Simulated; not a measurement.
The numbers below are computed, except where a source is named.
Initial-state core-level shifts of neutral moscovium when its valence configuration changes from [Rn] 5f14 6d10 7s2 7p3. Code: a radial shooting solver on a logarithmic mesh with Libxc functionals. Model: Dirac Kohn-Sham, PBEsol, spin-unpolarised, spherical densities, finite nucleus; open shells are shared between the two j in proportion to 2j + 1; Fermi nuclear charge, rms radius 6.1 fm (estimated from 0.836 A^(1/3) + 0.57 fm). Shifts are changes of the shell-averaged eigenvalues in eV (positive: less bound); the change of the density at the nucleus, which sets a Mossbauer isomer shift, is in e/bohr^3, on a base of 4.603e+07.

5f14 6d9 7s2 7p4: 2p -4.622; 4d -4.543; 4f -4.542; 5s -4.493; density at nucleus +819
5f13 6d10 7s2 7p4: 2p -14.654; 4d -15.031; 4f -15.210; 5s -14.147; density at nucleus +2371
5f12 6d10 7s2 7p5: 2p -29.666; 4d -30.384; 4f -30.755; 5s -28.522; density at nucleus +4853
5f14 6d10 7s1 7p4: 2p -2.113; 4d -2.124; 4f -2.125; 5s -2.122; density at nucleus -2882
5f13 6d10 7s1 7p5: 2p -16.704; 4d -17.092; 4f -17.272; 5s -16.205; density at nucleus -789
5f13 6d10 7p6: 2p -18.679; 4d -19.079; 4f -19.260; 5s -18.188; density at nucleus -4129
5f12.5 6d10 7s1.5 7p5: 2p -23.137; 4d -23.695; 4f -23.969; 5s -22.332; density at nucleus +1972
5f14 6d10 7p5: 2p -4.130; 4d -4.153; 4f -4.155; 5s -4.149; density at nucleus -5951
5f13 6d8 7s2 7p6: 2p -24.167; 4d -24.326; 4f -24.505; 5s -23.299; density at nucleus +4197

Timing: 10 timed runs behind this took 0.19 to 0.21 s of wall time each (median 0.21 s), on one thread (processor not recorded).
